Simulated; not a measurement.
Reaction (ligand exchange at a B–F bond): `BCBF` + NH₃ → `BCBN` + H–F

Program: an electronic-structure code. Geometries: PBE0-D4/def2-TZVP. ΔE: electronic, gas phase. CBS: MP2 limit from def2 TZ/QZ plus the TZ coupled-cluster correction, frozen cores. This one scheme is used for every species. Functionals use def2-TZVPP. HSE06 is defined as in plane-wave codes. Each species was taken in one conformer, which may not be the lowest.

Task: Is it downhill or uphill in electronic energy at CCSD(T)/CBS, and by how much? (Best estimate.)

Result: Computed: Uphill: ΔE = +7.4 kJ/mol.

Task: What do these levels give: r2SCANh-D4, HSE06-D4, CAM-B3LYP-D4, ωB97X-V, B2PLYP, revPBE, r2SCAN, r2SCANh, r2SCAN0, RPA@PBE/def2-TZVPP, HF/def2-SVP, HF/def2-TZVPP? (An estimate is asked.)

Result: The calculation gave: r2SCANh-D4 12.1, HSE06-D4 5.8, CAM-B3LYP-D4 13.9, ωB97X-V 14.2, B2PLYP 14.2, revPBE 12.6, r2SCAN 13.7, r2SCANh 13.0, r2SCAN0 12.3, RPA@PBE/def2-TZVPP 11.6, HF/def2-SVP 28.5, HF/def2-TZVPP 30.0 kJ/mol.

Task: What do rigid-rotor, harmonic-oscillator terms from PBE0-D4/def2-TZVP frequencies (298.15 K, 1 bar) make of the CCSD(T)/CBS value? (Estimate.)

Result: Computed: ΔZPE = +1.1 kJ/mol, ΔH = +8.2 kJ/mol, ΔS = -10 J/(mol·K), ΔG = +11.0 kJ/mol. Modes under 50 cm⁻¹ make the entropy rough.

Largest T1 diagnostic among the species: 0.013.

At CCSD(T), def2-SVP lies +4.8 kJ/mol from the extrapolated value and def2-TZVPP +2.0 kJ/mol. The D4 term adds −5.3 kJ/mol with B3LYP and −2.9 kJ/mol with PBE0; it sums over pairs of atoms, weighted by their polarisabilities, and B3LYP, whose exchange is more repulsive, gets the larger term.

B3LYP here is the variant with VWN-RPA as its local correlation; programs differ in this.

Wall times of runs on species here (2 to 11 atoms): PBE0-D4/def2-TZVPP single point (4 runs), 0.15 to 3 s each; B3LYP-D4/def2-TZVPP single point (4 runs), 0.25 to 4.7 s each; wB97X-V/def2-TZVPP single point (4 runs), 0.4 to 9.5 s each; PBE0-D4/def2-TZVP vibrational analysis (4 runs), 1.2 s to 2.4 min each. They ran on 2 threads of various AMD EPYC and Arm Neoverse processors (where recorded). Some hosts were shared, so the times are rough. The program was a development build.
